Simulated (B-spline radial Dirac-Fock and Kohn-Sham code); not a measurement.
How the binding energies of Ds⁹¹⁺ add up

System: Ds⁹¹⁺ in the configuration [Ar] 3d1 (predicted ground configuration); nuclear rms radius 6.0522 fm (A = 282).

The run's input, task.json:

```json
{"items": [{
  "Z": 110,
  "q": 91,
  "cfg": [[1, 0, 2], [2, 0, 2], [2, 1, 6], [3, 0, 2], [3, 1, 6], [3, 2, 1]],
  "A": 282,
  "rrms": 6.0522,
  "do": ["binding"]
}]}
```

Run with: `python xray_run.py task.json out`

These are calculated numbers from a radial B-spline solver; the model is Dirac-Fock (average of configuration) total-energy differences with a finite nucleus, the Breit interaction including its frequency dependence, and self-energy and vacuum-polarisation corrections. Correlation energy is missing from these numbers. Energies are counted from the vacuum level.

All terms are in eV, carry their sign (relaxation lowers the binding energy) and add up to the binding energy; ⟨r⟩ is the mean radius of the orbital in the initial state.

| subshell | −ε (Koopmans) | relaxation | Breit | QED | binding energy | ⟨r⟩ (bohr) |
| --- | --- | --- | --- | --- | --- | --- |
| 1s | 192211.1 | -54.12 | -918.67 | -495.71 | 190742.6 | 0.010 |
| 2s | 45831.1 | -12.53 | -125.64 | -95.03 | 45597.9 | 0.041 |
| 2p1/2 | 44850.9 | -17.73 | -206.86 | -19.10 | 44607.2 | 0.032 |
| 2p3/2 | 34925.6 | -10.62 | -86.08 | -14.95 | 34813.9 | 0.045 |
| 3s | 17746.7 | -1.64 | -31.19 | -23.80 | 17690.1 | 0.106 |
| 3p1/2 | 17336.8 | -2.25 | -50.55 | -5.77 | 17278.2 | 0.097 |
| 3p3/2 | 14669.5 | -1.31 | -21.03 | -5.33 | 14641.9 | 0.117 |
| 3d | 13932.9 | -1.68 | -13.27 | 0.03 | 13917.9 | 0.104 |

For the deepest level, K (1s), the Breit terms make up -0.482 % of the binding energy, QED -0.260 % and orbital relaxation -0.028 %.

Going to the tabulated ground configuration of the next ion removes an electron from M4,5 (3d), computed at 13917.9 eV. NIST lists 14200 ± 300 eV as the ionisation energy of this species (theoretical), +282.05 eV from the computed value, within the stated uncertainty.
